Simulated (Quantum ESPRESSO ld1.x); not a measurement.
Input (ld1.x (Quantum ESPRESSO 7.5)):

```
 &input
    zed=93.0,
    iswitch=1,
    rel=1,
    lsd=1,
    dft='SLA-VWN',
    config='[Rn] 5f4 6d1 7p1',
    verbosity='high',
    prefix='ld1',
    max_out_wfc=37,
    file_charge='ld1.rho',
 /
```

Command: `OMP_NUM_THREADS=1 ld1.x < ld1.in > ld1.out`

Output:

```
     Program LD1 v.7.5 starts

     --------------------------- All-electron run ----------------------------

     scalar relativistic calculation

     atomic number is 93.00
     dft =SLA-VWN   lsd =1 sic =0 latt =0  beta=0.20 tr2=1.0E-14
     Exchange-correlation= SLA-VWN
                           (   1   2   0   0   0   0   0)
     mesh =2143 r(mesh) =  99.82319 a.u. xmin = -8.00 dx = 0.00800
     1 Ry =  13.60569312 eV, c = 137.03599908

     n l     nl                  e(Ry)          e(Ha)          e(eV)
     1 0     1S 1( 1.00)   -8757.312369463   -4378.656184732-119149.3046811
     2 0     2S 1( 1.00)   -1644.764601679    -822.382300840 -22378.1624300
     2 1     2P 1( 3.00)   -1360.822539617    -680.411269808 -18514.9338689
     3 0     3S 1( 1.00)    -417.208959447    -208.604479724  -5676.4170704
     3 1     3P 1( 3.00)    -338.661160617    -169.330580309  -4607.7198240
     4 0     4S 1( 1.00)    -107.421007157     -53.710503579  -1461.5372583
     4 1     4P 1( 3.00)     -81.785703025     -40.892851513  -1112.7511772
     3 2     3D 1( 5.00)    -271.825838972    -135.912919486  -3698.3789480
     5 0     5S 1( 1.00)     -24.550124625     -12.275062312   -334.0214618
     5 1     5P 1( 3.00)     -16.566803314      -8.283401657   -225.4028419
     4 2     4D 1( 5.00)     -56.457464383     -28.228732191   -768.1429349
     6 0     6S 1( 1.00)      -4.309850192      -2.154925096    -58.6384991
     5 2     5D 1( 5.00)      -8.301799682      -4.150899841   -112.9517388
     4 3     4F 1( 7.00)     -29.736522904     -14.868261452   -404.5860052
     6 1     6P 1( 3.00)      -2.382334855      -1.191167428    -32.4133170
     5 3     5F 1( 4.00)      -0.938949987      -0.469474993    -12.7750654
     6 2     6D 1( 1.00)      -0.712077887      -0.356038943     -9.6883132
     7 1     7P 1( 1.00)      -0.482869495      -0.241434747     -6.5697742
     1 0     1S 2( 1.00)   -8757.312228630   -4378.656114315-119149.3027650
     2 0     2S 2( 1.00)   -1644.762025612    -822.381012806 -22378.1273808
     2 1     2P 2( 3.00)   -1360.820174174    -680.410087087 -18514.9016854
     3 0     3S 2( 1.00)    -417.181323774    -208.590661887  -5676.0410679
     3 1     3P 2( 3.00)    -338.632602901    -169.316301451  -4607.3312765
     4 0     4S 2( 1.00)    -107.399449178     -53.699724589  -1461.2439471
     4 1     4P 2( 3.00)     -81.765712228     -40.882856114  -1112.4791886
     3 2     3D 2( 5.00)    -271.802502504    -135.901251252  -3698.0614391
     5 0     5S 2( 1.00)     -24.452822374     -12.226411187   -332.6975972
     5 1     5P 2( 3.00)     -16.443102309      -8.221551155   -223.7198040
     4 2     4D 2( 5.00)     -56.435566381     -28.217783190   -767.8449974
     6 0     6S 2( 1.00)      -4.141835063      -2.070917531    -56.3525368
     5 2     5D 2( 5.00)      -8.150946458      -4.075473229   -110.8992762
     4 3     4F 2( 7.00)     -29.706230347     -14.853115173   -404.1738539
     6 1     6P 2( 3.00)      -2.236252207      -1.118126103    -30.4257613
     5 3     5F 2( 0.00)      -0.774642137      -0.387321068    -10.5395432
     6 2     6D 2( 0.00)      -0.603486223      -0.301743112     -8.2108484
     7 1     7P 2( 0.00)      -0.411009094      -0.205504547     -5.5920636

     final scf error:  6.4E-15 reached in  25 iterations

     Etot =  -57505.555813 Ry,  -28752.777906 Ha, -782402.945255 eV
     Total magnetization:    6.00 Bohr mag.

     Ekin =   68025.249394 Ry,   34012.624697 Ha,  925530.667872 eV
     Encl = -145911.761405 Ry,  -72955.880702 Ha,-1985230.648711 eV
     Eh   =   21314.894350 Ry,   10657.447175 Ha,  290003.911479 eV
     Exc  =    -933.938152 Ry,    -466.969076 Ha,  -12706.875895 eV

     normalization and overlap integrals

     s(1S/1S) =  1.000000  <r> =   0.0134  <r2> =    0.0003  r(max) =   0.0079
     s(1S/2S) = -0.055691
     s(1S/3S) = -0.024320
     s(1S/4S) = -0.012379
     s(1S/5S) = -0.006255
     s(1S/6S) = -0.002819
     s(2S/2S) =  1.000000  <r> =   0.0564  <r2> =    0.0038  r(max) =   0.0476
     s(2S/3S) = -0.016057
     s(2S/4S) = -0.007768
     s(2S/5S) = -0.003878
     s(2S/6S) = -0.001742
     s(2P/2P) =  1.000000  <r> =   0.0527  <r2> =    0.0034  r(max) =   0.0406
     s(2P/3P) = -0.012050
     s(2P/4P) = -0.005560
     s(2P/5P) = -0.002657
     s(2P/6P) = -0.001067
     s(2P/7P) = -0.000363
     s(3S/3S) =  1.000000  <r> =   0.1455  <r2> =    0.0243  r(max) =   0.1347
     s(3S/4S) = -0.005779
     s(3S/5S) = -0.002770
     s(3S/6S) = -0.001234
     s(3P/3P) =  1.000000  <r> =   0.1500  <r2> =    0.0261  r(max) =   0.1380
     s(3P/4P) = -0.004729
     s(3P/5P) = -0.002170
     s(3P/6P) = -0.000865
     s(3P/7P) = -0.000294
     s(4S/4S) =  1.000000  <r> =   0.3147  <r2> =    0.1117  r(max) =   0.2998
     s(4S/5S) = -0.002032
     s(4S/6S) = -0.000881
     s(4P/4P) =  1.000000  <r> =   0.3397  <r2> =    0.1310  r(max) =   0.3196
     s(4P/5P) = -0.001629
     s(4P/6P) = -0.000633
     s(4P/7P) = -0.000215
     s(3D/3D) =  1.000000  <r> =   0.1365  <r2> =    0.0218  r(max) =   0.1121
     s(3D/4D) = -0.003478
     s(3D/5D) = -0.001413
     s(3D/6D) = -0.000387
     s(5S/5S) =  1.000000  <r> =   0.6526  <r2> =    0.4760  r(max) =   0.6209
     s(5S/6S) = -0.000587
     s(5P/5P) =  1.000000  <r> =   0.7360  <r2> =    0.6078  r(max) =   0.6889
     s(5P/6P) = -0.000414
     s(5P/7P) = -0.000139
     s(4D/4D) =  1.000000  <r> =   0.3522  <r2> =    0.1427  r(max) =   0.3248
     s(4D/5D) = -0.001185
     s(4D/6D) = -0.000318
     s(6S/6S) =  1.000000  <r> =   1.4317  <r2> =    2.2890  r(max) =   1.3171
     s(5D/5D) =  1.000000  <r> =   0.8627  <r2> =    0.8452  r(max) =   0.7768
     s(5D/6D) = -0.000200
     s(4F/4F) =  1.000000  <r> =   0.3475  <r2> =    0.1412  r(max) =   0.2790
     s(4F/5F) = -0.000576
     s(6P/6P) =  1.000000  <r> =   1.7676  <r2> =    3.5132  r(max) =   1.5705
     s(6P/7P) = -0.000070
     s(5F/5F) =  1.000000  <r> =   1.3815  <r2> =    2.3539  r(max) =   1.0196
     s(6D/6D) =  1.000000  <r> =   2.8165  <r2> =    9.1858  r(max) =   2.2691
     s(7P/7P) =  1.000000  <r> =   4.7448  <r2> =   25.1164  r(max) =   4.2351
     s(1S/1S) =  1.000000  <r> =   0.0134  <r2> =    0.0003  r(max) =   0.0079
     s(1S/2S) = -0.055692
     s(1S/3S) = -0.024320
     s(1S/4S) = -0.012378
     s(1S/5S) = -0.006269
     s(1S/6S) = -0.002804
     s(2S/2S) =  1.000000  <r> =   0.0564  <r2> =    0.0038  r(max) =   0.0476
     s(2S/3S) = -0.016058
     s(2S/4S) = -0.007767
     s(2S/5S) = -0.003886
     s(2S/6S) = -0.001733
     s(2P/2P) =  1.000000  <r> =   0.0527  <r2> =    0.0034  r(max) =   0.0406
     s(2P/3P) = -0.012050
     s(2P/4P) = -0.005559
     s(2P/5P) = -0.002664
     s(2P/6P) = -0.001055
     s(2P/7P) = -0.000336
     s(3S/3S) =  1.000000  <r> =   0.1455  <r2> =    0.0242  r(max) =   0.1347
     s(3S/4S) = -0.005778
     s(3S/5S) = -0.002776
     s(3S/6S) = -0.001227
     s(3P/3P) =  1.000000  <r> =   0.1500  <r2> =    0.0261  r(max) =   0.1380
     s(3P/4P) = -0.004729
     s(3P/5P) = -0.002176
     s(3P/6P) = -0.000855
     s(3P/7P) = -0.000272
     s(4S/4S) =  1.000000  <r> =   0.3147  <r2> =    0.1117  r(max) =   0.2998
     s(4S/5S) = -0.002036
     s(4S/6S) = -0.000876
     s(4P/4P) =  1.000000  <r> =   0.3397  <r2> =    0.1310  r(max) =   0.3196
     s(4P/5P) = -0.001633
     s(4P/6P) = -0.000626
     s(4P/7P) = -0.000199
     s(3D/3D) =  1.000000  <r> =   0.1365  <r2> =    0.0218  r(max) =   0.1121
     s(3D/4D) = -0.003478
     s(3D/5D) = -0.001418
     s(3D/6D) = -0.000373
     s(5S/5S) =  1.000000  <r> =   0.6516  <r2> =    0.4746  r(max) =   0.6209
     s(5S/6S) = -0.000585
     s(5P/5P) =  1.000000  <r> =   0.7346  <r2> =    0.6056  r(max) =   0.6889
     s(5P/6P) = -0.000410
     s(5P/7P) = -0.000129
     s(4D/4D) =  1.000000  <r> =   0.3522  <r2> =    0.1427  r(max) =   0.3248
     s(4D/5D) = -0.001189
     s(4D/6D) = -0.000307
     s(6S/6S) =  1.000000  <r> =   1.4366  <r2> =    2.3053  r(max) =   1.3171
     s(5D/5D) =  1.000000  <r> =   0.8607  <r2> =    0.8414  r(max) =   0.7768
     s(5D/6D) = -0.000194
     s(4F/4F) =  1.000000  <r> =   0.3474  <r2> =    0.1411  r(max) =   0.2812
     s(4F/5F) = -0.000573
     s(6P/6P) =  1.000000  <r> =   1.7798  <r2> =    3.5633  r(max) =   1.5831
     s(6P/7P) = -0.000064
     s(5F/5F) =  1.000000  <r> =   1.4024  <r2> =    2.4486  r(max) =   1.0196
     s(6D/6D) =  1.000000  <r> =   2.8978  <r2> =    9.7918  r(max) =   2.3057
     s(7P/7P) =  1.000000  <r> =   5.0225  <r2> =   28.2652  r(max) =   4.4433

     ------------------------ End of All-electron run ------------------------
```

Run on one thread of a shared host, so times are rough (Intel(R) Xeon(R) Processor @ 2.60GHz): 0.88 s of CPU time, 0.91 s wall, 25 iterations on 2143 mesh points.
